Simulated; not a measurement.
Neutral darmstadtium: order these configurations by energy. Method: Dirac Kohn-Sham, relativistic LDA (MacDonald-Vosko exchange, VWN5 correlation), spin-unpolarised, spherical densities, finite nucleus; Fermi nuclear charge, rms radius of each element as measured or else 0.836 A^(1/3) + 0.57 fm; computed with a radial shooting solver on a logarithmic mesh with Libxc functionals. Sub-shells are occupied by j as written (lower j first in brackets). [Rn] 5f14 6d(3/2: 3, 5/2: 4) 7s2 7p(1/2: 1, 3/2: 0); [Rn] 5f14 6d(3/2: 3, 5/2: 5) 7s1 7p(1/2: 1, 3/2: 0); [Rn] 5f14 6d(3/2: 3, 5/2: 5) 7s2; [Rn] 5f14 6d(3/2: 4, 5/2: 3) 7s2 7p(1/2: 1, 3/2: 0); [Rn] 5f14 6d(3/2: 4, 5/2: 4) 7s1 7p(1/2: 1, 3/2: 0); [Rn] 5f14 6d(3/2: 4, 5/2: 4) 7s2; [Rn] 5f14 6d(3/2: 4, 5/2: 5) 7s1.

Answer. From the lowest, in eV above it: [Rn] 5f14 6d(3/2: 4, 5/2: 4) 7s2 0.000; [Rn] 5f14 6d(3/2: 3, 5/2: 5) 7s2 2.520; [Rn] 5f14 6d(3/2: 4, 5/2: 5) 7s1 2.915; [Rn] 5f14 6d(3/2: 4, 5/2: 3) 7s2 7p(1/2: 1, 3/2: 0) 3.635; [Rn] 5f14 6d(3/2: 4, 5/2: 4) 7s1 7p(1/2: 1, 3/2: 0) 5.975; [Rn] 5f14 6d(3/2: 3, 5/2: 4) 7s2 7p(1/2: 1, 3/2: 0) 6.305; [Rn] 5f14 6d(3/2: 3, 5/2: 5) 7s1 7p(1/2: 1, 3/2: 0) 8.544.

Run times: 7 timed runs behind this took 0.16 to 2.5 s of wall time each (median 0.17 s), on one thread (processor not recorded).
